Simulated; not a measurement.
Species: neutral lawrencium. Configuration: [Rn] 5f14 7s2 7p1. All-electron calculation, scalar-relativistic Kohn-Sham, exchange-only LDA, spin-polarised, spherical densities, finite nucleus; open shells are filled with parallel spins first (spin-orbit coupling, left out, can overturn this in heavy ions); Fermi nuclear charge, rms radius 5.95 fm (estimated from 0.836 A^(1/3) + 0.57 fm). Program: a radial shooting solver on a logarithmic mesh with Libxc functionals.

Radial electron density D(r) = 4 pi r^2 rho(r):

```
   r/bohr * D(r) (the largest magnitude, 209, reaches the edge; | marks zero)
0.0004885 |    *
0.0006835 |      *
0.0009565 |         *
 0.001328 |              *
 0.001858 |                    *
   0.0026 |                          *
 0.003638 |                                 *
 0.005051 |                                      *
 0.007068 |                                        *
  0.00989 |                                     *
  0.01384 |                                  *
  0.01937 |                                      *
  0.02688 |                                                 *
  0.03762 |                                                      *
  0.05264 |                                              *
  0.07367 |                                             *
   0.1023 |                                                     *
   0.1431 |                                        *
   0.2002 |                                    *
   0.2802 |                                     *
   0.3921 |                  *
   0.5443 |              *
   0.7617 |           *
    1.066 |     *
    1.492 |  *
     2.07 |*
    2.897 *
    4.054 *
    5.673 *
    7.939 *
    11.02 *
    15.42 *
```

D(r) has 5 maxima, at r = 0.00668, 0.0356, 0.102, 0.243, 0.553 bohr, and minima at 0.0143, 0.0633, 0.176, 0.491 bohr, inside which lie 1.80, 10.69, 30.31, 63.42 electrons.

Run time: the calculation behind this took 0.41 s of wall time on one thread (processor not recorded).
